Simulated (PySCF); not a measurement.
Spinor energies of Lr³⁺ (lawrencium, charge +3)

Start: [Rn] 5f14. Calculated with PySCF 2.14 in dyall-v2z with one added diffuse shell each of s, p, d, f type (27s24p18d13f, 280 functions): generalised Hartree-Fock with the X2C-1e Hamiltonian and a Gaussian nucleus; spin-orbit coupling (SO) screened by Boettger's factors.

```
spinor shell  electrons  ε, screened SO (eV)  weight of nominal j (screened SO)  rms radius, screened SO (bohr)
       1s1/2          2            -153917.7                              1.000                          0.0127
       2s1/2          2             -30306.8                              1.000                          0.0517
       2p1/2          2             -29328.4                              1.000                          0.0427
       2p3/2          4             -22510.8                              1.000                          0.0538
       3s1/2          2              -8032.8                              1.000                           0.133
       3p1/2          2              -7583.1                              1.000                           0.125
       3p3/2          4              -5951.1                              1.000                           0.147
       3d3/2          4              -5267.5                              1.000                           0.127
       3d5/2          6              -4959.0                              1.000                           0.132
       4s1/2          2              -2244.9                              1.000                           0.283
       4p1/2          2              -2033.2                              1.000                           0.280
       4p3/2          4              -1579.0                              1.000                           0.321
       4d3/2          4              -1249.9                              1.000                           0.316
       4d5/2          6              -1168.7                              1.000                           0.327
       4f5/2          6              -732.96                              1.000                           0.309
       4f7/2          8              -710.37                              1.000                           0.314
       5s1/2          2              -563.09                              1.000                           0.571
       5p1/2          2              -472.25                              1.000                           0.589
       5p3/2          4              -352.85                              1.000                           0.673
       5d3/2          4              -218.91                              1.000                           0.737
       5d5/2          6              -200.42                              1.000                           0.767
       6s1/2          2              -108.89                              1.000                            1.26
       6p1/2          2              -78.448                              1.000                            1.38
       6p3/2          4              -57.603                              1.000                            1.65
       5f5/2          6              -48.050                              1.000                            1.05
       5f7/2          8              -45.010                              1.000                            1.08
```

| quantity | screened SO |
| --- | --- |
| E (hartree) | -37678.49258 |
| M_J | 0 |
| ⟨J²⟩ | 0.000 |
| ⟨L²⟩ | 0.742 |
| ⟨S²⟩ | 0.742 |

Breit and QED terms are absent; they matter most for the inner s and p1/2 levels.

Densities and radii are taken from the X2C orbitals without a picture-change correction, which distorts them close to the nucleus.

Timing: the PySCF run behind this took 56 s (wall time) on 8 threads of Intel Xeon Platinum 8488C. The host was shared with other jobs. Work shared with other runs, such as the integrals, isn't counted.
